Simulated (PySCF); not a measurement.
C5H8O, charge +1, doublet, at a GFN2-xTB geometry (a state made from the parent by changing its charge; the spin is typed, not shown lowest); WB97X/6-31G (PySCF).

This input is right and runs as meant.

Input for PySCF:
```python
from pyscf import gto, scf, dft

mol = gto.M(
    atom='''
O     0.74828079    1.76165852   -0.87055022
C     0.35903795    0.82035674   -0.28073641
C     1.15403302   -0.42700155    0.10013699
C     0.14111989   -1.54273494    0.22540231
C    -1.23220723   -0.89919179    0.35850748
C    -1.03876203    0.59993036    0.29293917
H     1.97302335   -0.63175095   -0.59064343
H     1.59368435   -0.13424462    1.06248479
H     0.39423810   -2.19185854    1.07437979
H     0.16505890   -2.21222786   -0.63982249
H    -1.74254209   -1.17431508    1.29140036
H    -1.90037894   -1.25870733   -0.42949521
H    -1.81040530    1.13337413   -0.26385032
H    -0.95825419    1.06830919    1.28245125
''',
    basis='6-31g',
    charge=1,
    spin=1,
    verbose=3,
)

mf = dft.UKS(mol)
mf.xc = 'wb97x'
mf.kernel()
```

It converges to -270.07808 Eh.

Edit:
```diff
 mf = dft.UKS(mol)
-mf.xc = 'wb97x'
+mf0 = mf
+mf = mf0.density_fit(auxbasis='def2-universal-jkfit')
+mf0.xc = 'wb97x'
 mf.kernel()
```

Q: What does the program do after this edit?

A: xc was set on the first object after density_fit() had made a second one. The run ends without an error, but with the wrong result: -267.79730 Eh against -270.07808 Eh for the correct input (2.28 Eh). Signs: functional in use LDA,VWN in place of wb97x; <S^2> 0.75 in place of 0.76.

Edit:
```diff
 mf.xc = 'wb97x'
+mf.disp = 'd3-bj'
 mf.kernel()
```

Q: Predict the outcome of the edited job.

A: The dispersion key is misspelt. The run stops with an error: `ValueError: Unknown dispersion version d3-bj.`.

Edit:
```diff
 mf = dft.UKS(mol)
-mf.xc = 'wb97x'
+mf.xc = 'wb79x'
 mf.kernel()
```

Q: Predict the outcome of the edited job.

A: The functional is misspelt as wb79x. The run stops with an error: `KeyError: "LibXCFunctional: name 'WB79X' not found."`.
